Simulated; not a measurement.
`BC[SiH2]CC` and `BC[SiH2]CF` differ in one atom or group.

PBE0-D4/def2-TZVP geometries, multiplicity 1. Each molecule was computed in one conformer, which needn't be the lowest.

```csv
property,`BC[SiH2]CC`
HOMO energy (B3LYP/def2-TZVPP) / eV,-8.25
HOMO–LUMO gap (PBE0/def2-TZVPP) / eV,7.21
HOMO energy (PBE/def2-TZVPP) / eV,-7.18
HOMO–LUMO gap (PBE/def2-TZVPP) / eV,4.98
LUMO energy (PBE/def2-TZVPP) / eV,-2.20
LUMO energy (ωB97M-V/def2-TZVPP) / eV,0.64
```

Question: What does the change do to each property? (Estimate.)

Answer: the program gave:
```
                             property  `BC[SiH2]CF`  shift
  HOMO energy (B3LYP/def2-TZVPP) / eV         -8.37  -0.12
 HOMO–LUMO gap (PBE0/def2-TZVPP) / eV          7.20  -0.01
    HOMO energy (PBE/def2-TZVPP) / eV         -7.16   0.02
  HOMO–LUMO gap (PBE/def2-TZVPP) / eV          4.82  -0.16
    LUMO energy (PBE/def2-TZVPP) / eV         -2.34  -0.14
LUMO energy (ωB97M-V/def2-TZVPP) / eV          0.50  -0.14
```

B3LYP here is the variant with VWN-RPA as its local correlation; programs differ in this.

Positive LUMOs are unbound, so they and the gaps depend on the basis.

Wall times of runs on species here (13 to 16 atoms): PBE0-D4/def2-TZVPP single point (2 runs), 3 to 4.9 s each; B97M-V/def2-TZVPP single point, 10 s; PBE0-D4/def2-TZVP relaxation (2 runs), 43 to 67 s each; PBE0-D4/def2-TZVP vibrational analysis, 2.5 min. They ran on 4 threads of Arm Neoverse V1 or Arm Neoverse V2. The hosts were shared, and the program was a development build.
